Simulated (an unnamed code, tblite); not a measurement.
Forces on (KMe)2 ring (C₂H₆K₂) at its B3LYP-D4/def2-SVP geometry. Charge 0, multiplicity 1.

The xTB rows come from tblite.

GFN1-xTB (tblite), largest force 0.38 eV/Å:

```xyz
10
positions Å, forces eV/Å
K     0.272    1.616   -0.520    0.244    0.192   -0.213
C     1.821   -0.637   -1.161    0.283   -0.135   -0.168
K    -0.267   -1.615    0.527   -0.244   -0.192    0.213
C    -1.820    0.637    1.162   -0.277    0.137    0.173
H     2.685   -0.016   -0.818   -0.203   -0.016   -0.149
H     1.674   -0.324   -2.224    0.072    0.065    0.231
H     2.280   -1.645   -1.270   -0.138    0.242    0.044
H    -1.687    0.307    2.222   -0.070   -0.063   -0.233
H    -2.686    0.028    0.801    0.199    0.013    0.150
H    -2.272    1.648    1.282    0.134   -0.242   -0.049
```

GFN2-xTB (tblite), largest force 1.23 eV/Å:

```
K 0.001 0.274 -0.056
C 1.005 -0.053 -0.711
K 0.000 -0.274 0.058
C -1.010 0.051 0.701
H -0.459 -0.245 -0.038
H -0.071 -0.126 0.499
H -0.288 0.331 0.134
H 0.078 0.133 -0.497
H 0.458 0.239 0.046
H 0.286 -0.331 -0.136
```

PBE0-D4/def2-TZVP (unnamed code), largest force 0.39 eV/Å:

```
K 0.001 -0.030 0.005
C 0.317 0.030 -0.233
K -0.002 0.029 -0.005
C -0.316 -0.030 0.231
H -0.247 -0.154 -0.066
H 0.007 -0.075 0.286
H -0.156 0.242 0.059
H -0.004 0.081 -0.286
H 0.245 0.149 0.070
H 0.154 -0.242 -0.061
```

Wall time with 10 atoms in the input: PBE0-D4/def2-TZVP single point in the unnamed code, 6 s on 2 threads, on Arm Neoverse V1. The times give a sense of scale. The hosts were shared, so the times are rough. The unnamed code was a development build.
